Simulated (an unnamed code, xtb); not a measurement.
One start relaxed at several levels (xtb for GFN2-xTB, else the unnamed code in def2-SVP; the unnamed code runs restricted): Si(Me)2(OMe)2, reference geometry (rough xTB geometry).

```xyz
19

C      1.6249    -1.2463     1.3907
O      1.1598    -0.1603     0.6457
Si    -0.3343     0.1047     0.0242
C     -1.6848     0.1967     1.3517
C     -0.7350    -1.2262    -1.2867
O     -0.2904     1.6076    -0.5896
C      0.6497     2.1762    -1.4560
H      2.6828    -1.0805     1.5931
H      1.5060    -2.1827     0.8389
H      1.0846    -1.3277     2.3367
H     -1.8014    -0.7591     1.8525
H     -2.6464     0.4640     0.9289
H     -1.4397     0.9381     2.1050
H      0.0393    -1.2744    -2.0493
H     -1.6747    -1.0182    -1.7893
H     -0.8179    -2.2163    -0.8468
H      0.3053     3.1811    -1.7041
H      1.6273     2.2334    -0.9722
H      0.7448     1.5899    -2.3733
```
Charge 0, spin multiplicity 1.

Bonds are judged by distance (1.2 times the sum of covalent radii, 1.32 for bridging hydrogen, 1.5 where pieces are held stiffly; atoms across a flat four-ring of two O, N, S or halogen bridges, and doubly bridged s-block atoms, are not joined).

```
level         first stationary point  lowering from it (kcal/mol)          final structure  point group   C–O bonds (Å)  C–Si bonds (Å)  O–Si bonds (Å)  lowest mode (cm⁻¹)  rough cost (core-s, shared machine)
------------  ----------------------  ---------------------------  -----------------------  -----------  --------------  --------------  --------------  ------------------  -----------------------------------
GFN2-xTB                     minimum                          0.0  same bonds, tetrahedral           C1  1.398 to 1.400  1.896 to 1.911  1.623 to 1.640                  55                                    -
PBE                          minimum                          0.0  same bonds, tetrahedral           C1  1.407 to 1.413  1.874 to 1.885  1.676 to 1.689                  43                                  700
B3LYP (VWN5)                 minimum                          0.0  same bonds, tetrahedral           C1               …               …               …                  43                                 2000
```

Task: Estimate the withheld B3LYP (VWN5) entries.

Result: 
- B3LYP (VWN5), C–O bonds (Å): 1.403 to 1.408
- B3LYP (VWN5), C–Si bonds (Å): 1.870 to 1.881
- B3LYP (VWN5), O–Si bonds (Å): 1.663 to 1.675

PBE: Another start of this set ends 1.66 kcal/mol lower at this level (tetrahedral; that end against this one: another conformation, C–O–Si–O torsions 63° against 55/174°; C2).
B3LYP (VWN5): Another start of this set ends 1.55 kcal/mol lower at this level (tetrahedral; that end against this one: another conformation, C–O–Si–O torsions 63° against 52/175°; C2).
